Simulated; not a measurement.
Values are calculated unless marked as measured or tabulated.
Species: Er V. Configuration: [Xe] 4f10.

Level of theory: Dirac Kohn-Sham, exchange-only PBE, spin-unpolarised, spherical densities, point nucleus; open shells fill j = l - 1/2 first (a radial shooting solver on a logarithmic mesh with Libxc functionals).

Energy parts (hartree):
part                   energy
total             -13092.6842
kinetic            14459.1319
electron-nucleus  -32280.7217
Hartree             5002.4370
exchange            -273.5314

Orbitals (lengths in bohr, moments of r in powers of bohr):
| orbital | occ. | eigenvalue (hartree) | <r^4> | small-component weight |
|---|---|---|---|---|
| 1s1/2 | 2 | -2108.045 | 8.640e-07 | 6.48e-02 |
| 2s1/2 | 2 | -355.5808 | 0.0001338 | 1.45e-02 |
| 2p1/2 | 2 | -338.7416 | 0.00008190 | 1.45e-02 |
| 2p3/2 | 4 | -305.0463 | 0.0001118 | 1.33e-02 |
| 3s1/2 | 2 | -81.24071 | 0.005078 | 4.66e-03 |
| 3p1/2 | 2 | -73.85968 | 0.004559 | 4.60e-03 |
| 3p3/2 | 4 | -66.78475 | 0.005748 | 4.26e-03 |
| 3d3/2 | 4 | -54.17249 | 0.004043 | 4.15e-03 |
| 3d5/2 | 6 | -52.62682 | 0.004341 | 4.05e-03 |
| 4s1/2 | 2 | -17.61408 | 0.1226 | 1.51e-03 |
| 4p1/2 | 2 | -14.66295 | 0.1372 | 1.42e-03 |
| 4p3/2 | 4 | -13.05928 | 0.1731 | 1.30e-03 |
| 4d3/2 | 4 | -8.20088 | 0.2363 | 1.12e-03 |
| 4d5/2 | 6 | -7.90746 | 0.2545 | 1.09e-03 |
| 4f5/2 | 6 | -2.02782 | 1.077 | 7.06e-04 |
| 4f7/2 | 4 | -1.98273 | 1.145 | 6.92e-04 |
| 5s1/2 | 2 | -3.59070 | 3.875 | 3.33e-04 |
| 5p1/2 | 2 | -2.74140 | 5.948 | 2.73e-04 |
| 5p3/2 | 4 | -2.50639 | 7.643 | 2.43e-04 |
| 5d3/2 | 0 | -1.37959 | 26.15 | 1.35e-04 |
| 5d5/2 | 0 | -1.35502 | 27.97 | 1.30e-04 |
| 6s1/2 | 0 | -1.22219 | 95.71 | 7.84e-05 |

The highest occupied level is 4f7/2 at -53.953 eV. The density falls to 0.001 e/bohr^3 at r = 3.00 bohr. Summed over all electrons, <r^2> = 30.47 bohr^2, which gives a Langevin (diamagnetic) susceptibility term of -24.1 x 10^-6 cm^3/mol.

The calculation behind this took 0.17 s of wall time on one thread (processor not recorded).
